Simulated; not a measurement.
Numerical settings for neutral darmstadtium, [Rn] 5f14 6d9 7s1. All-electron calculation, non-relativistic Kohn-Sham, r2SCAN, spin-polarised, spherical densities, point nucleus; open shells are filled with parallel spins first (spin-orbit coupling, left out, can overturn this in heavy ions); meta-GGA in the generalised Kohn-Sham scheme; relativity is left out, which matters for an element this heavy. Program: a radial shooting solver on a logarithmic mesh with Libxc functionals. The defaults (mesh step 0.008 in ln r, mesh end at 40 bohr or more with all orbitals vanishing there, Anderson mixing 0.5 over 9 steps, residual threshold near 1e-9 with the energy settled to 1e-9 hartree or 1e-11 of itself, here a cap of 58 iterations) give E = -39230.897 hartree and 7s at -4.220 eV in 37 iterations. Run on one thread of a shared host, so times are rough (Arm Neoverse V1): 0.66 s of CPU time, 0.66 s wall, 37 iterations on 2728 mesh points. Changes against that run (0 stands for a change within the tolerance of the run):

setting	iterations	converged	E (mhartree)	e(7s) (meV)	CPU (s)
mesh step in ln r 0.012	51	yes	+0.0133	+0.0362	0.58
mesh step in ln r 0.12	4	no	diverged	-	0.02
mesh step in ln r 0.03	23	yes	+4.44	+0.0493	0.15
mesh end (bohr) 2	10	level above zero	+2.31e+04	+1.91e+05	0.2
mesh end (bohr) 20	38	yes	0	-0.017	0.64
residual threshold 0.001	9	yes	+0.00134	+2.69	0.24
residual threshold 1e-05	13	yes	0	+0.364	0.3
mixing 2.5	3	no	diverged	-	0.13
linear mixing, mixing 0.5	41	yes	0	-0.00485	0.68
linear mixing, mixing 1	58	no	+1.06e+06	+4.23e+03	4.1
mixing history 3	36	yes	0	0	0.61
iteration cap 3	3	no	+32.2	+546	0.1

Settled on a wrong energy, with an occupied level pushed above zero by the early mesh end: mesh end (bohr) 2 (+23.1 hartree). Apart from these: settings that end as converged yet miss the energy by more than 1 mhartree: mesh step in ln r 0.03 (+0.00444 hartree). A mesh that ends early acts as a hard wall.
